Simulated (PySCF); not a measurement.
Metal series [M(H2O)6]3+, each in one or more spin states. All species are isolated molecules in the gas phase. One relaxed conformer stands for each flexible species; it need not be the lowest. Multiplicities are imposed; where one is given, others were not computed.

The HOMO from two functionals at the same geometries (r2SCAN-D4/def2-SVP), both in PySCF: PBE-D3(BJ)/def2-TZVP and TPSSh-D3(BJ)/def2-TZVP. 

```json
[
 {"species": "M = Sc, multiplicity 1 ([Sc(H2O)6]3+)", "TPSSh-D3(BJ)/def2-TZVP (eV)": "-22.50"},
 {"species": "M = Rh, multiplicity 1", "TPSSh-D3(BJ)/def2-TZVP (eV)": "-21.35"},
 {"species": "M = Ir, multiplicity 1 ([Ir(H2O)6]3+)", "TPSSh-D3(BJ)/def2-TZVP (eV)": "-20.48"}
]
```

Task: What does PBE-D3(BJ)/def2-TZVP give for each?

Result: 
- M = Sc, multiplicity 1 ([Sc(H2O)6]3+): -21.67
- M = Rh, multiplicity 1: -20.32
- M = Ir, multiplicity 1 ([Ir(H2O)6]3+): -19.62
Over these rows, drawn at random from the members with no instability flagged (it was tested for open shells, ions and some series alone), PBE minus TPSSh-D3(BJ): mean +0.91 eV, from +0.84 eV to +1.03 eV.
